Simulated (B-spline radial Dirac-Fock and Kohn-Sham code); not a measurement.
Rn²⁺: non-radiative channels of the 2s vacancy

System: Rn²⁺, configuration 1s2 2s2 2p6 3s2 3p6 3d10 4s2 4p6 4d10 4f14 5s2 5p6 5d10 6s2 6p4, inside a Watson sphere of charge -2 and radius 2.4 Å (a model of the Madelung potential; inside it an electron's potential energy is raised by 12.0 eV).

Input of the calculation (task.json; shells as n, l, electrons):

```json
{"items": [{
  "Z": 86,
  "q": 2,
  "cfg": [[1, 0, 2], [2, 0, 2], [2, 1, 6], [3, 0, 2], [3, 1, 6], [3, 2, 10], [4, 0, 2], [4, 1, 6], [4, 2, 10], [4, 3, 14], [5, 0, 2], [5, 1, 6], [5, 2, 10], [6, 0, 2], [6, 1, 4]],
  "A": 222,
  "rrms": 5.6915,
  "watson": [-2, 2.4],
  "do": ["binding", "quiet", "decay"],
  "holes": ["K", "L1", "L2", "L3", "M1", "M2", "M3", "M4", "M5", "N1", "N2", "N3", "N4", "N5", "N6", "N7"]
}]}
```

Command: `python xray_run.py task.json out`

Method: a relativistic independent-particle model: LDA orbitals of the hole state, radiative multipoles to third order, Auger rates from the Coulomb interaction with a continuum orbital, Dirac-Fock energies. Computed with an atomic code on a B-spline grid. Kinetic energies are configuration averages from the vacuum level; the two-hole energies are estimated from single-hole states.

| transition | kinetic energy (eV) | width (meV) | share (%) |
| --- | --- | --- | --- |
| L1-L3M4 | 288.2 | 3440 | 25.8 |
| L1-L3M5 | 425.7 | 4340 | 32.5 |
| L1-L2N7 | 447.7 | 270 | 2.0 |
| L1-L3N1 | 2279.9 | 252 | 1.9 |
| L1-L3N4 | 2816.1 | 466 | 3.5 |
| L1-L3N5 | 2847.7 | 561 | 4.2 |
| L1-L3N6 | 3158.8 | 349 | 2.6 |
| L1-L3N7 | 3166.2 | 427 | 3.2 |
| L1-M1M3 | 9951.9 | 232 | 1.7 |
| L1-M4M5 | 12045.6 | 306 | 2.3 |

Coster-Kronig rates are the weakest part of this model and often come out 1.5 to 2.5 times too large. The listed channels hold 80 % of the non-radiative rate. Summed by principal shells, of 13.3 eV in all: LLM 58.3 %, LLN 22.0 %, LMM 10.3 %, LMN 4.3 %, LLO 3.4 %, LMO 0.7 %.
